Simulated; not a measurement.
Calculated with an electronic-structure code (gas phase, PBE0-D4/def2-TZVP geometries, no zero-point term in ΔE). CBS: MP2 limit from def2 TZ/QZ plus the TZ coupled-cluster correction, frozen cores. Functionals use def2-TZVPP. Each species was taken in one conformer, which may not be the lowest.

`N[SiH](F)[Si](N)(Cl)Cl` + `OCF` → `N[SiH](F)OCF` + `N[SiH](Cl)Cl`  (cleavage of the Si–Si bond)

CCSD(T)/CBS gives -28.1 kcal/mol.

Problem. Another level gave -29.3 kcal/mol. Which?
A. PBE0-D4/def2-TZVPP
B. r2SCAN/def2-TZVPP
C. B2PLYP/def2-TZVPP
D. SCS-MP2/def2-TZVPP

Solution. C. B2PLYP -29.3, r2SCAN -27.5, PBE0-D4 -23.4, SCS-MP2/def2-TZVPP -30.6 kcal/mol.

Largest T1 diagnostic among the species: 0.011.

The D4 term adds +2.3 kcal/mol with B3LYP and +1.4 kcal/mol with PBE0; it sums over pairs of atoms, weighted by their polarisabilities, and B3LYP, whose exchange is more repulsive, gets the larger term. From PBE to PBE0 (25 % exact exchange), in def2-TZVPP and without D4, ΔE moves by −2.6 kcal/mol. In def2-TZVPP, CCSD(T) changes the Hartree–Fock value by +6.4 kcal/mol (the triples alone add +1.1 kcal/mol) and MP2 changes it by +5.4 kcal/mol.

B3LYP here is the variant with VWN-RPA as its local correlation; programs differ in this.

CCSD(T)/CBS has its own doubt, a few kJ/mol and more with outer-core shells, so smaller differences from it don't rank the levels.

Wall times of runs on species here (6 to 12 atoms): PBE0-D4/def2-TZVPP single point (4 runs), 0.9 to 3.4 s each on 2 to 4 threads, plus one NVIDIA H100 GPU for one of the runs; PBE0-D4/def2-TZVP vibrational analysis (2 runs), 24 to 90 s each on 2 threads. They ran on AMD EPYC 7R13 or Arm Neoverse V2 (where recorded). Some hosts and some GPUs were shared, and the program was a development build.
